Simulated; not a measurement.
The numbers below are computed, except where a source is named.
All-electron atom: Th LXXIX in [Ne] 3s2 (the NIST ground configuration).

Code: a radial shooting solver on a logarithmic mesh with Libxc functionals. Model: Dirac Kohn-Sham, LB94 model potential, spin-unpolarised, spherical densities, finite nucleus; Fermi nuclear charge, rms radius 5.7848 fm.

Energy parts (Ry):
kinetic: 46343.5351
electron-nucleus: -84646.5567
Hartree: 2478.2331
(The LB94 potential has no energy functional, so no total or exchange-correlation energy is given.)

Orbitals (lengths in bohr, moments of r in powers of bohr; <r^-3> diverges for s and p1/2; r(max) is where P^2 peaks):
1s1/2: occ. 2; eigenvalue (Ry) -8655.023; r(max) 0.008444
2s1/2: occ. 2; eigenvalue (Ry) -2039.917; r(max) 0.04986
2p1/2: occ. 2; eigenvalue (Ry) -1995.505; r(max) 0.03565
2p3/2: occ. 4; eigenvalue (Ry) -1734.388; r(max) 0.04422; <r^-3> 33830
3s1/2: occ. 2; eigenvalue (Ry) -837.1751; r(max) 0.1344

The highest occupied level is 3s1/2 at -11390.3 eV. Summed over all electrons, <r^2> = 0.07486 bohr^2, which gives a Langevin (diamagnetic) susceptibility term of -0.0593 x 10^-6 cm^3/mol. For comparison, the ionisation energy in NIST's Atomic Spectra Database is 11340 eV (theoretical). In exact Kohn-Sham theory the highest level is minus the ionisation energy, but local and semilocal functionals leave it too shallow, through self-interaction and a potential that decays too fast; potentials with the right tail come closer. The density falls to 0.001 e/bohr^3 at r = 0.42 bohr. The electron density at the nucleus is 5.193e+06 e/bohr^3.

Cost: the calculation behind this took 0.04 s on one thread (processor not recorded).
